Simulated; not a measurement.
The gradient vanishes at this geometry of [B(CH3)(OH)]+ (point group Cs).

```xyz
7

B     -0.5333     0.0000    -0.0780
C      0.9246     0.0000     0.2324
H      1.0673     0.0000     1.3283
H      1.4091    -0.8987    -0.1858
H      1.4091     0.8987    -0.1858
O     -1.7718     0.0000    -0.2345
H     -2.5050     0.0000    -0.8765
```
Charge +1, spin multiplicity 1.

Question: Is this stationary point a minimum or a saddle point for PBE/def2-TZVP, restricted? Give the evidence from the Hessian.

Answer: Minimum. Modes (cm⁻¹): 50, 321, 329, 386, 834, 837, 844, 1268, 1342, 1345, 1848, 2953, 3026, 3037, 3716.
